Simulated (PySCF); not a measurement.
Several orderings of computed values.

Species are written as SMILES; each is one conformer at its optimised geometry, gas phase, non-relativistic unless stated. Electronic properties by PySCF.

The conformers computed, where there is a choice (atom-mapped SMILES and torsion angles):
- `[CH2:1][NH:2][C:3](=[O:4])[CH2:5][C:6]#[N:7]`: C1–N2–C3–O4 0°, N2–C3–C5–C6 36°
- `[CH2:1]=[C:2]([SH:3]=[O:4])[C:5]([O-:6])[CH2:7][CH:8]=[O:9]`: C1–C2–S3–O4 8°, C1–C2–C5–O6 177°, C2–C5–C7–C8 85°, C5–C7–C8–O9 -102°
- `[CH2-:1][CH:2][Si:3]1([OH:4])[SiH2:5][SiH2:6][SiH2:7]1`: C1–C2–Si3–O4 31°, H–O4–Si3–C2 20°
- `[OH:1][CH2:2][C:3]1=[CH:4][N:5][N:6]=[CH:7]1`: O1–C2–C3–C4 133°, H–O1–C2–C3 -43°
- `[CH3:1][NH:2][SiH2:3]/[CH:4]=[CH:5]/[SiH3:6]`: C1–N2–Si3–C4 175°, N2–Si3–C4–C5 -22°
- `[NH2:1][CH:2][C:3]#[C:4][Si@H:5]([NH2:6])[SiH2:7][NH2:8]`: C4–Si5–Si7–N8 116°, H–N1–C2–C3 18°, H–N1–C2–C3 155°, H–N6–Si5–C4 59°, H–N6–Si5–C4 -75°, H–N8–Si7–Si5 48°, H–N8–Si7–Si5 -176°
- `[SiH3:1][SiH2:2][NH:3][CH:4]1[CH2:5][CH2:6]1`: Si1–Si2–N3–C4 -179°, Si2–N3–C4–C5 -176°
- `[N:1]#[C:2][C:3]([F:4])[CH2:5][O:6][C:7]([F:8])([F:9])[F:10]`: C2–C3–C5–O6 32°, C3–C5–O6–C7 79°, C5–O6–C7–F8 61°

The conformers of `[NH]CC#C[Si@H](N)[SiH2]N` [doublet state] aren't listed.

Question: Rank by isotropic g value, highest first (unrestricted B3LYP/pcH-1, mean-field spin–orbit at GFN2-xTB geometries).
A. `[SiH3][C+]1[CH]CC1` [radical]
B. `C=C([SH]=O)[C]([O-])CC=O` [radical]
C. `N(C(CC#N)=O)[CH2]` [radical]
D. `OCC1=C[N]N=C1` [radical]
E. `[CH2-][CH][Si]1(O)[SiH2][SiH2][SiH2]1` [radical]
F. `[NH]CC#C[Si@H](N)[SiH2]N` [radical]

Answer: B (2.00448), F (2.00382), E (2.00366), D (2.00343), A (2.00323), C (2.00296).

Q: By how much do the two ends of that ranking differ?

A: By 0.00152, between `C=C([SH]=O)[C]([O-])CC=O` [charge -1 and doublet state] and `[CH2]NC(=O)CC#N` [doublet state].

Question: Rank by smallest rotational constant, lowest first (GFN2-xTB).
A. `N[CH]C#C[Si@H](N)[SiH2]N` [radical]
B. `[CH2-][CH][Si]1(O)[SiH2][SiH2][SiH2]1` [radical]
C. `C([C](C#N)F)OC(F)(F)F` [radical]
D. `[CH2]NC(=O)CC#N` [radical]
E. `[SiH3][C+]1[CH]CC1` [radical]
F. `CN[SiH2]/C=C/[SiH3]`
G. `[SiH3][SiH2]NC1CC1`
H. `OCC1=C[N]N=C1` [radical]

Answer: A (0.493 GHz), B (0.653 GHz), F (0.722 GHz), C (0.784 GHz), G (0.841 GHz), D (1.452 GHz), H (1.634 GHz), E (2.062 GHz).

Q: By how much do the two ends of that ranking differ?

A: By 1.569 GHz, between `[SiH3][C+]1[CH]CC1` [charge +1 and doublet state] and `N[CH]C#C[Si@H](N)[SiH2]N` [doublet state].

Time and hardware: 10 timed runs behind this (inputs of 12 to 18 atoms) needed 27 s to 2.5 min of wall time each (median 57 s), on one thread of various AMD EPYC, Arm Neoverse and Intel Xeon processors (where recorded). Some hosts were shared, so the times are rough.
